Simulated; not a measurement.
The numbers below are computed, except where a source is named.
Sb, configuration [Kr] 4d10 5s2 5p3.

Code: a radial shooting solver on a logarithmic mesh with Libxc functionals. Model: scalar-relativistic Kohn-Sham, r2SCAN, spin-polarised, spherical densities, finite nucleus; open shells are filled with parallel spins first (spin-orbit coupling, left out, can overturn this in heavy ions); meta-GGA in the generalised Kohn-Sham scheme; Fermi nuclear charge, rms radius 4.6802 fm.

Energy parts (eV):
total: -176390.059
kinetic: 184484.024
electron-nucleus: -426599.572
Hartree: 70372.255
exchange-correlation: -4646.766

Orbitals (lengths in bohr, moments of r in powers of bohr; <r^-3> diverges for s and p1/2; r(max) is where P^2 peaks):
| orbital | occ. | eigenvalue (eV) | <r^-3> | <r> | <1/r> | r(max) |
|---|---|---|---|---|---|---|
| 1s up | 1 | -30359.56 | - | 0.02843 | 54.32 | 0.01835 |
| 1s down | 1 | -30359.46 | - | 0.02843 | 54.32 | 0.01835 |
| 2s up | 1 | -4635.579 | - | 0.1226 | 12.43 | 0.1036 |
| 2s down | 1 | -4635.576 | - | 0.1226 | 12.43 | 0.1036 |
| 2p up | 3 | -4158.534 | 5037 | 0.1071 | 11.91 | 0.08307 |
| 2p down | 3 | -4158.478 | 5037 | 0.1071 | 11.91 | 0.08307 |
| 3s up | 1 | -915.0152 | - | 0.3298 | 4.437 | 0.2995 |
| 3s down | 1 | -914.9670 | - | 0.3298 | 4.437 | 0.2995 |
| 3p up | 3 | -758.4153 | 946.7 | 0.3283 | 4.216 | 0.2931 |
| 3p down | 3 | -758.3490 | 946.7 | 0.3283 | 4.216 | 0.2932 |
| 3d up | 5 | -519.8867 | 129.7 | 0.3054 | 3.976 | 0.2447 |
| 3d down | 5 | -519.8198 | 129.7 | 0.3054 | 3.976 | 0.2447 |
| 4s up | 1 | -152.4557 | - | 0.7922 | 1.750 | 0.7235 |
| 4s down | 1 | -152.2960 | - | 0.7927 | 1.749 | 0.7238 |
| 4p up | 3 | -104.3066 | 172.5 | 0.8534 | 1.595 | 0.7627 |
| 4p down | 3 | -104.1729 | 172.2 | 0.8534 | 1.594 | 0.7632 |
| 4d up | 5 | -34.1913 | 16.83 | 1.034 | 1.290 | 0.8464 |
| 4d down | 5 | -33.9288 | 16.97 | 1.025 | 1.296 | 0.8464 |
| 5s up | 1 | -14.1046 | - | 2.259 | 0.5703 | 1.922 |
| 5s down | 1 | -11.5200 | - | 2.215 | 0.5865 | 1.888 |
| 5p up | 3 | -5.8270 | 12.39 | 2.852 | 0.4464 | 2.346 |
| 5p down | 0 | -2.8301 | 13.85 | 2.751 | 0.4641 | 2.295 |

The highest occupied level is 5p up at -5.827 eV. The spin density at the nucleus is -3.306 e/bohr^3 (1s -0.414, 2s 0.184, 3s 0.243, 4s 0.868, 5s -4.187). The density falls to 0.001 e/bohr^3 at r = 4.65 bohr. The electron density at the nucleus is 2.15e+05 e/bohr^3 (large components only).

The calculation behind this took 0.21 s on one thread of Intel Xeon Platinum 8375C. The host was shared, so the time is rough.
